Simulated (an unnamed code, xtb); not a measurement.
PBE against PBE0 for [C4H5Si]+, multiplicity 1. Each level is taken at its own relaxed geometries (xtb for GFN2-xTB; the unnamed code for the rest; where no basis is named, def2-TZVP; DFT functionals carry a dispersion term only where D3 is named).

The structure compared is the lowest at PBE0 among those that both levels reach and that pass the checks made (modes over 15 cm⁻¹, clear bonding, no singlet with degenerate open orbitals and, where defined, T1 under 0.022 for singlets or 0.03 for open shells and <S²> within 0.1 of the pure value). Its geometry at PBE0:

```xyz
10

C     -0.3056    -1.1584    -0.0459
C      1.0073    -0.9562    -0.2367
Si     1.1392     0.8466    -0.1109
C     -0.5978     1.2605     0.1969
C     -1.1824     0.0526     0.1909
H     -0.7667    -2.1418    -0.0531
H      1.7396    -1.7298    -0.4152
H      2.3195     1.7236    -0.2260
H     -1.1062     2.2005     0.3535
H     -2.2469    -0.0976     0.3466
```
Charge +1, spin multiplicity 1.

```tsv
quantity	GFN2-xTB	PBE	PBE0	PBE − PBE0
shortest C–C bond (Å)	1.346	1.353	1.342	+0.011
longest C–C bond (Å)	1.475	1.522	1.514	+0.008
mean C–H bond (Å)	1.078	1.090	1.083	+0.007
mean C–Si bond (Å)	1.886	1.826	1.812	+0.014
mean Si–H bond (Å)	1.449	1.487	1.475	+0.012
highest mode (cm⁻¹)	3113	3179	3263	-84
harmonic zero-point energy (kcal/mol)	44.48	44.57	46.17	-1.60
```

The ab initio and DFT runs are restricted. Only some starts were tried; other isomers or loose complexes may lie lower. Modes are matched by rank, not by symmetry. 

PBE0 is itself an approximate functional, so these are differences between two approximations. Differences are taken before rounding.
Bonds are judged by distance (1.2 times the sum of covalent radii, 1.32 for bridging hydrogen, 1.5 where pieces are held stiffly; atoms across a flat four-ring of two O, N, S or halogen bridges, and doubly bridged s-block atoms, are not joined).
